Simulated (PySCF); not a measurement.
Positional isomers: azulene boryl. All species are isolated molecules in the gas phase. One relaxed conformer stands for each flexible species; it need not be the lowest. Strings in code marks are SMILES.

The four lowest singlet excitations (Tamm–Dancoff). All values below come from PBE0-D3(BJ)/def2-TZVP // PBE0-D3(BJ)/def2-SVP in PySCF. Excitations are Tamm–Dancoff values on a coarser integration grid. The basis has no diffuse functions, so Rydberg states are missing or too high.

```csv
state,energy (eV),wavelength (nm),oscillator strength
S1,2.06,603,0.014
S2,3.60,344,0.051
S3,4.45,279,0.000
S4,4.74,261,0.000
```

Name which member gives these states.
A) `Bc1cccc2cccc-2c1`
B) `Bc1ccc2cccc-2cc1`
C) `Bc1ccccc2cccc1-2`
D) `Bc1ccc2cccccc1-2`

B, `Bc1ccc2cccc-2cc1`
